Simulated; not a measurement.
Calculated with an electronic-structure code (gas phase, PBE0-D4/def2-TZVP geometries, no zero-point term in ΔE). CCSD(T)/CBS is the MP2 limit (def2-TZVPP, def2-QZVPP) plus CCSD(T) − MP2 in def2-TZVPP, frozen cores. This one scheme is used for every species. Functionals use def2-TZVPP. B3LYP here is the variant with VWN-RPA as its local correlation; programs differ in this. One conformer a species, not always the lowest.

`C=C[SiH2][Si](O)(O)F` + `OBCl` → `C=C[SiH2]B(O)Cl` + `O[SiH](O)F`  (formal exchange of groups at the Si–Si bond)

`C=C[SiH2][Si](O)(O)F`:

```xyz
14

C     1.074   -1.449   -1.262
C     1.736   -0.383   -0.821
Si    0.943    1.054    0.059
Si   -1.258    0.578    0.681
O    -1.420   -0.586    1.821
O    -2.090    0.076   -0.626
F    -1.903    1.915    1.284
H     1.578   -2.263   -1.776
H     0.000   -1.554   -1.140
H     2.811   -0.343   -0.988
H     1.700    1.364    1.307
H     0.982    2.284   -0.781
H    -1.202   -0.367    2.728
H    -2.951   -0.326   -0.487
```

`OBCl`:

Z-matrix (Å, degrees):
```
B
O 1 1.340
Cl 1 1.766 2 121.0
H 1 1.189 2 119.8 3 -180.0
H 2 0.963 1 113.9 3 -0.0
```

`C=C[SiH2]B(O)Cl`:

```xyz
12

C    -1.342   -1.531    0.061
C    -0.494   -1.167   -0.896
Si    0.585    0.352   -0.836
B     0.380    1.388    0.899
O     1.386    1.645    1.756
Cl   -1.200    2.031    1.356
H    -1.483   -0.945    0.964
H    -1.947   -2.430   -0.022
H    -0.417   -1.801   -1.779
H     0.286    1.243   -1.993
H     2.017   -0.059   -0.981
H     2.227    1.275    1.471
```

`O[SiH](O)F`:

Z-matrix (Å, degrees):
```
Si
O 1 1.619
F 1 1.595 2 111.7
O 1 1.630 2 108.7 3 118.8
H 1 1.469 2 107.5 3 -117.0
H 2 0.959 1 118.7 3 -79.5
H 4 0.958 1 118.6 2 -158.0
```

```csv
level,ΔE (kcal/mol)
ωB97X-V,3.8
B2PLYP,3.3
B3LYP,3.8
HF/def2-TZVPP,3.1
MP2/def2-TZVPP,2.5
HF/def2-QZVPP,3.0
SCS-MP2/def2-QZVPP,2.5
HF/CBS(def2),3.0
```

Q: What does CCSD(T)/CBS give? (Best estimate.)

A: the program gave: +3.0 kcal/mol. The listed levels differ from it by 0.8, 0.3, 0.8, 0.1, -0.5, 0.0, -0.5, 0.0 kcal/mol.

Largest T1 diagnostic among the species: 0.013.

CCSD(T)/CBS has its own doubt, a few kJ/mol and more with outer-core shells, so smaller differences from it don't rank the levels.

Wall-clock times of runs on species here (5 to 14 atoms): PBE0-D4/def2-TZVPP single point (4 runs), 0.95 to 5.5 s each on 2 to 4 threads, plus one NVIDIA H100 GPU for one of the runs; CCSD(T)/def2-TZVPP single point (4 runs), 2.9 s to 6.2 min each on 2 to 4 threads, plus one NVIDIA H100 GPU for 2 of the runs; PBE0-D4/def2-TZVP vibrational analysis (2 runs), 42 to 54 s each on 2 threads; CCSD(T)/def2-QZVPP single point (2 runs), 5.5 s to 4.8 min each on 2 threads, plus one NVIDIA H100 GPU for one of the runs. They ran on AMD EPYC 7R13 or Arm Neoverse V1 (where recorded). Some hosts and some GPUs were shared, so the times are rough. The program was a development build.
